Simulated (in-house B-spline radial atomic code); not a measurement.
Ionisation energies with and without relativity, with size and susceptibility from the Dirac run. Dirac energy differences include first-order Breit, QED and recoil terms. NIST's values go from ground level to ground level; the uncertainty of those that are theory runs from under 0.1 % in few-electron ions to several per cent in heavy many-electron ones. Computed with a radial B-spline atomic code at the basis-set limit: non-relativistic Hartree-Fock and Dirac-Hartree-Fock, averages of the configuration (point nuclei without relativity, finite nuclei with it).

```
 ion      configuration     configuration after  ionisation non-relativistic (eV)  ionisation Dirac Breit and QED (eV)  tabulated value (eV)  tabulated kind  radius at density 0.001 (bohr)  diamagnetic susceptibility (10⁻⁶ cm³/mol)
Ar2+       [Ne] 3s2 3p4            [Ne] 3s2 3p3                             41.38                                41.37                40.735  semi-empirical                           3.188                                     -12.43
Cr2+           [Ar] 3d4                [Ar] 3d3                             28.94                                28.75                30.959        measured                           3.058                                    -12.988
Br2+  [Ar] 3d10 4s2 4p3       [Ar] 3d10 4s2 4p2                             33.05                                33.10                34.871        measured                           3.556                                    -19.997
Kr2+  [Ar] 3d10 4s2 4p4       [Ar] 3d10 4s2 4p3                             36.01                                36.07                35.838        measured                           3.488                                    -20.493
Nb2+           [Kr] 4d3                [Kr] 4d2                             23.77                                23.41                 25.04  semi-empirical                           3.622                                    -24.513
Tc2+           [Kr] 4d5                [Kr] 4d4                             27.50                                27.09                 29.55  semi-empirical                           3.514                                    -24.587
Pd2+           [Kr] 4d8                [Kr] 4d7                             33.01                                32.50                 32.93  semi-empirical                           3.313                                    -23.807
Te2+  [Kr] 4d10 5s2 5p2       [Kr] 4d10 5s2 5p1                             26.14                                26.27                 27.84        measured                           3.963                                    -32.205
Pr2+           [Xe] 4f3                [Xe] 4f2                             21.26                                18.02               21.6237        measured                           3.621                                     -33.67
Ho2+          [Xe] 4f11               [Xe] 4f10                             25.42                                20.89                 22.79  semi-empirical                           3.328                                    -29.397
Tm2+          [Xe] 4f13               [Xe] 4f12                             25.91                                21.00                 23.66  semi-empirical                            3.27                                    -28.475
Hg2+     [Xe] 4f14 5d10           [Xe] 4f14 5d9                             35.02                                33.74                 34.49        measured                           3.408                                    -32.877
Ac2+           [Rn] 7s1  [Xe] 4f14 5d10 6s2 6p6                             15.12                                16.60                17.436  semi-empirical                           4.602                                    -54.848
```

Run times: 52 timed runs behind this needed 0.04 to 2.2 s of wall time each (median 0.54 s), on one thread (processor not recorded).
